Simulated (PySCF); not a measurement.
A PySCF script (with the pyscf-properties extension) for the NMR shieldings of `InChI=1S/C3H3.CH4N.Ga.H/c1-3-2;1-2;;/h1H,2H2;2H,1H3;;/q;-1;+1;`, on a GFN2-xTB geometry:

```python
import basis_set_exchange as bse
import numpy as np
from pyscf import gto, dft
from pyscf.prop import nmr

atoms = """
C     3.681448    0.663040    0.543749
C     2.801790    0.367646   -0.217144
C     1.706462    0.019230   -1.086562
Ga   -0.007849    0.049853    0.043449
N    -1.647265   -0.314908   -0.682637
C    -2.918524   -0.325525    0.035349
H     4.482759    0.915336    1.172360
H     1.860886   -0.978386   -1.516189
H     1.629075    0.738306   -1.911474
H    -0.065461    0.380162    1.572650
H    -1.786184   -0.542102   -1.662150
H    -3.620103    0.409787   -0.373529
H    -3.393193   -1.312277    0.003942
H    -2.724519   -0.070635    1.080971
"""
names = dict.fromkeys(["C", "Ga", "N", "H"], "pcSseg-1")
basis = {el: gto.basis.parse(bse.get_basis(n, elements=[el], fmt="nwchem")) for el, n in names.items()}
mol = gto.M(atom=atoms, basis=basis, charge=0, verbose=0)
mf = dft.RKS(mol, xc="PBE0")
mf.grids.level = 2
mf.grids.alignment = dft.numint.BLKSIZE   # the property module wants whole blocks of grid points
mf.conv_tol = 1e-9
mf.kernel()

calc = nmr.RKS(mf)   # GIAO
C = mf.mo_coeff
Co = C[:, mf.mo_occ > 0]
resp = mf.gen_response(singlet=True, hermi=2)
def vind(x):   # induced exchange potential for any number of trial vectors
    d = np.einsum("pi,xij,qj->xpq", C, 2 * x.reshape(-1, C.shape[1], Co.shape[1]), Co, optimize=True)
    return np.einsum("xpq,pi,qj->xij", resp(d - d.transpose(0, 2, 1)), C, Co, optimize=True).ravel()
mo1, _ = nmr.rhf.solve_mo1(calc, with_cphf=vind)
sigma = calc.kernel(mo1)
for i, s in enumerate(sigma):   # ppm
    w = np.linalg.eigvalsh((s + s.T) / 2)
    print("%2d %-2s iso %8.1f  s11 %8.1f  s22 %8.1f  s33 %8.1f" % (i, mol.atom_pure_symbol(i), w.mean(), *w))
```

**Question.** Give the expected output.

**Answer.** 
```
 0 C  iso    115.3  s11     37.8  s22     51.3  s33    256.9
 1 C  iso     98.8  s11     -5.8  s22      8.2  s33    293.9
 2 C  iso    182.9  s11    176.0  s22    177.6  s33    195.0
 3 Ga iso   1306.6  s11   1265.8  s22   1291.1  s33   1362.9
 4 N  iso    171.7  s11     74.7  s22    219.2  s33    221.2
 5 C  iso    148.1  s11    122.2  s22    137.9  s33    184.4
 6 H  iso     30.4  s11     25.0  s22     25.2  s33     41.0
 7 H  iso     29.9  s11     24.2  s22     29.0  s33     36.4
 8 H  iso     29.9  s11     24.2  s22     29.0  s33     36.4
 9 H  iso     26.0  s11     20.9  s22     21.6  s33     35.6
10 H  iso     29.0  s11     21.4  s22     28.2  s33     37.6
11 H  iso     28.5  s11     23.3  s22     26.2  s33     35.9
12 H  iso     28.5  s11     23.3  s22     26.2  s33     35.9
13 H  iso     28.4  s11     24.2  s22     27.6  s33     33.3
```

These numbers come from an equivalent density-fitted implementation of the same equations, which agrees with the script to about 0.01 ppm for H and up to a few tenths of a ppm for heavy atoms, so last digits may differ.

Relativistic effects, spin–orbit coupling among them, are left out; they matter for Ga and for the light atoms bonded to it.

Size and cost of the density-fitted run: 166 basis functions, 52 s wall time on 1 thread of an Arm Neoverse N1, shared host; peak memory 0.72 GiB.
